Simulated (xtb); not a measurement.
Someone meant to run GFN2-xTB (xtb 6.7.1) on barium atom (Ba), singlet (GFN-xTB shapes and energies of metal compounds can be far from the true ones), atoms displaced at random by about 0.06 Å a coordinate.

The xtb input:
```
$ xtb mol.xyz --gfn 2 --chrg 0 --uhf 0 --opt --alpb ch2lc2 --json

# file mol.xyz
1

Ba    -0.05016713     0.02904363    -0.10831429
```

The log (banner, timings and long lists left out):

```
   ID    Z sym.   atoms
    1   56 Ba     1

           -------------------------------------------------
          |                Calculation Setup                |
           -------------------------------------------------

########################################################################
[ERROR] Program stopped due to fatal error
-2- Could not setup defaults
-1- solv_model_loadInternalParam: solvent: 'ch2lc2' is not parametrized
########################################################################
```

### Question
Why isn't this the intended calculation, and what should change?

### Answer
The solvent name is misspelt. The program stops before any SCF cycle: `-1- solv_model_loadInternalParam: solvent: 'ch2lc2' is not parametrized`. Mend: a solvent from the ALPB list, or none as in the mended run.
```diff
-$ xtb mol.xyz --gfn 2 --chrg 0 --uhf 0 --opt --alpb ch2lc2 --json
+$ xtb mol.xyz --gfn 2 --chrg 0 --uhf 0 --opt --json
```
The mended run converges to -0.43364 Eh.
